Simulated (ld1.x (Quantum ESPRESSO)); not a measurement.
# Pb (Z = 82): ultrasoft pseudisation with BP86, fully relativistic reference atom.

The input file (ld1.x (Quantum ESPRESSO) 7.5):

```
&input
   title='Pb', zed=82., rel=2, dft='BP', iswitch=3,
   config='[Xe] 4f14 5d10 6s2 6p1.75', rel_dist='average',
   nld=5, rlderiv=3.00, eminld=-4.0, emaxld=5.0, deld=0.02
 /
 &inputp
   pseudotype=3, tm=.true., lloc=-1, rcloc=2.05,
   nlcc=.true., new_core_ps=.true., rcore=1.00,
   which_augfun='PSQ', rmatch_augfun_nc=.true.,
   file_pseudopw='Pb.UPF', file_wfcaegen='ae.wfc', file_wfcncgen='nc.wfc', file_beta='beta', file_chi='chi', file_wfcusgen='us.wfc'
 /
6
6S  1  0   2.00   0.00  1.50  1.65  0.0
6S  1  0   0.00   2.45  1.50  1.65  0.0
6P  2  1   1.75   0.00  2.60  2.75  0.0
6P  2  1   0.00   2.15  2.60  2.75  0.0
5D  3  2  10.00   0.00  1.75  2.40  0.0
5D  3  2   0.00  -1.30  1.75  2.40  0.0
 &test
   configts(1)='5d10 6s2 6p1.75'
 /
```

Command:

```bash
ld1.x < Pb.in > Pb.out
```

Resulting log (shortened: banner, matrices, multipoles, cross overlaps and the repeated all-electron block are left out):

```
[... start of the log left out ...]
     Q pseudized with Bessel functions
     Expected ecutrho=     133.4616 due to l1=  2   l2=  2

       Warning: n=1, l=0 expected 0 nodes, found 1
       Setting wfc to zero for this iteration
       (This warning will only be printed once per wavefunction)

       Zero norm: self consistency problem; state:  3 (l=  0, j=0.5)

     ------------------- End of pseudopotential generation -------------------

     Computing logarithmic derivative in   3.00282

       Warning: n=3, l=2 expected 0 nodes, found 1
       Setting wfc to zero for this iteration
       (This warning will only be printed once per wavefunction)

       Zero norm: self consistency problem; state:  1 (l=  2, j=1.5)
       Zero norm: self consistency problem; state:  2 (l=  2, j=2.5)
       Zero norm: self consistency problem; state:  3 (l=  0, j=0.5)
       Zero norm: self consistency problem; state:  1 (l=  2, j=1.5)
       Zero norm: self consistency problem; state:  2 (l=  2, j=2.5)
       Zero norm: self consistency problem; state:  3 (l=  0, j=0.5)

       Warning: n=2, l=1 expected 0 nodes, found 1
       Setting wfc to zero for this iteration
       (This warning will only be printed once per wavefunction)

       Zero norm: self consistency problem; state:  4 (l=  1, j=0.5)

 %%%%%%%%%%%%%%%%%%%%%%%%%%%%%%%%%%%%%%%%%%%%%%%%%%%%%%%%%%%%%%%%%%%%%%%%%%%%%%
     Error in routine chargeps (1):
     negative rho
 %%%%%%%%%%%%%%%%%%%%%%%%%%%%%%%%%%%%%%%%%%%%%%%%%%%%%%%%%%%%%%%%%%%%%%%%%%%%%%

     stopping ...
```

The run stopped because the pseudo-density turned negative during the self-consistent test, most likely because a state had been found with a wrong node count and its wave set to zero before.

The run took about 0.81 s on one core of a shared server CPU.
